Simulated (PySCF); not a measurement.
Compound: ZnMe2(OMe2)2, C₆H₁₈O₂Zn (singlet state).
Bonds: Zn1–C2, Zn1–C6, Zn1–O10, Zn1–O19, O10–C11, O10–C12, O19–C20, O19–C21. Hydrogens: H3, H4, H5 on C2; H7, H8, H9 on C6; H13, H14, H15 on C11; H16, H17, H18 on C12; H22, H23, H24 on C20; H25, H26, H27 on C21.

The closed-shell ground state was solved at several levels (PySCF, density fitting, gas phase, non-relativistic). Geometry: PBE0-D3(BJ)/def2-SVP; no solvent, vibrations or thermal averaging.

```csv
level,basis functions,HOMO (eV),LUMO (eV),gap (eV),dipole (D)
PBE0/pcSseg-1 (pcSseg-2 on Zn),299,-6.04,1.05,7.09,3.68
B3LYP/pcSseg-1 (pcSseg-2 on Zn),299,-5.79,0.74,6.53,3.69
PBE/pcSseg-1 (pcSseg-2 on Zn),299,-4.87,0.21,5.08,3.56
```

Estimate the row for CAM-B3LYP/def2-SVPD, a basis of 344 functions; the other rows only guide the guess.

HOMO -7.43 eV, LUMO 1.03 eV, gap 8.46 eV, dipole 3.70 D.

Over all these levels, which gives the widest orbital gap and which the narrowest?

CAM-B3LYP/def2-SVPD (range-separated hybrid) has the widest, 8.46 eV, and PBE/pcSseg-1 (pcSseg-2 on Zn) (GGA) the narrowest, 5.08 eV. Functional and basis both differ between the two, so the spread mixes both effects.

In the pcSseg-1 (pcSseg-2 on Zn) basis, how does the gap go with the fixed share of exact exchange?

PBE (0 %) 5.08 eV; B3LYP (20 %) 6.53 eV; PBE0 (25 %) 7.09 eV. Each rise in the share widens the gap here.

How far do the dipole and the HOMO energy spread over the levels?

The dipole runs from 3.56 to 3.70 D (mean 3.66 D) and the HOMO from -7.43 to -4.87 eV.

Wall-clock times with 27 atoms in the input: B3LYP/pcSseg-1 Zn:pcSseg-2 NMR shielding, 42 s; PBE0/pcSseg-1 Zn:pcSseg-2 NMR shielding, 55 s; PBE/pcSseg-1 Zn:pcSseg-2 NMR shielding, 58 s; TDDFT CAM-B3LYP/def2-SVPD, 2.1 min. They ran on 2 threads of Intel Xeon 6975P-C. Each time covers all that its run computed. The hosts were shared with other jobs, which can slow a run.
